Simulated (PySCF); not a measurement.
Species: C6H14NOP.
SMILES with atom numbers: `[CH3:1][N:2]([CH3:3])[P:4]1[CH2:5][CH2:6][O:7][CH2:8][CH2:9]1`

Structure used (GFN2-xTB), in Å, numbered top down from 1:
```
atom  x, y, z in Å
C1     2.3040    1.3037    0.0874
N2     1.5384    0.0941   -0.1687
C3     2.4218   -1.0610   -0.1507
P4     0.1097   -0.0758    0.8202
C5    -0.8641    1.3180    0.0503
C6    -2.3576    1.0425    0.2194
O7    -2.8021   -0.0881   -0.4873
C8    -2.2430   -1.2876   -0.0142
C9    -0.7314   -1.3781   -0.2189
H10    1.6380    2.1625    0.1283
H11    2.8784    1.2576    1.0208
H12    3.0058    1.4476   -0.7368
H13    3.1266   -0.9680   -0.9798
H14    2.9980   -1.1456    0.7788
H15    1.8444   -1.9722   -0.2883
H16   -0.6057    1.3872   -1.0097
H17   -0.6304    2.2626    0.5465
H18   -2.9433    1.8769   -0.1773
H19   -2.5899    0.9296    1.2917
H20   -2.4749   -1.4126    1.0569
H21   -2.7484   -2.0797   -0.5742
H22   -0.4768   -1.2124   -1.2690
H23   -0.4022   -2.3744    0.0846
```

NICS = −σ at a ghost point: NICS(0) at the centroid of the ring atoms, NICS(1) 1 Å to either side along the normal of their mean plane, zz for the tensor component along that normal. Level: GIAO PBE0/pcSseg-1 (PySCF, non-relativistic, gas phase) on the GFN2-xTB geometry, one conformer.

Ring bond lengths (Å), with Mayer bond orders in brackets: P4–C5 1.866 (0.94), C5–C6 1.528 (1.03), C6–O7 1.405 (0.95), O7–C8 1.405 (0.95), C8–C9 1.528 (1.03), C9–P4 1.866 (0.94).

Q: What do the NICS probes read (ppm)?

A: 
| ring | type | NICS(0) | NICS(1), two faces | NICS(1)zz, two faces | rms pucker (Å) | centre to ring atoms, mean (Å) |
| --- | --- | --- | --- | --- | --- | --- |
| P4–C5–C6–O7–C8–C9 | 6-membered ring with O and P; formal bonds all single | -3.2 | -3.0 / -2.0 | 0.9 / 4.4 | 0.28 | 1.52 |

Q: What do they say, and how far can they be read as aromaticity?

A: 
- P4–C5–C6–O7–C8–C9: mean NICS(1)zz 2.6 ppm, near zero. C5, C6, C8, C9 have four or more neighbours; no verdict on aromaticity is drawn. The two faces differ by 3.5 ppm, so no symmetry operation interchanges them.

Q: List the ring angles and the Hirshfeld charges of the ring atoms.

A: 
- P4–C5–C6–O7–C8–C9: P4 93.2° (+0.172 e), C5 109.3° (-0.128 e), C6 113.5° (0.000 e), O7 113.1° (-0.148 e), C8 113.5° (0.000 e), C9 109.3° (-0.128 e); sum 651.8° against 720° for a flat convex ring.

On x86-64 server, one thread, shared host, this took 1.7 min of wall time. This is the whole shielding run at PBE0/pcSseg-1, SCF included.
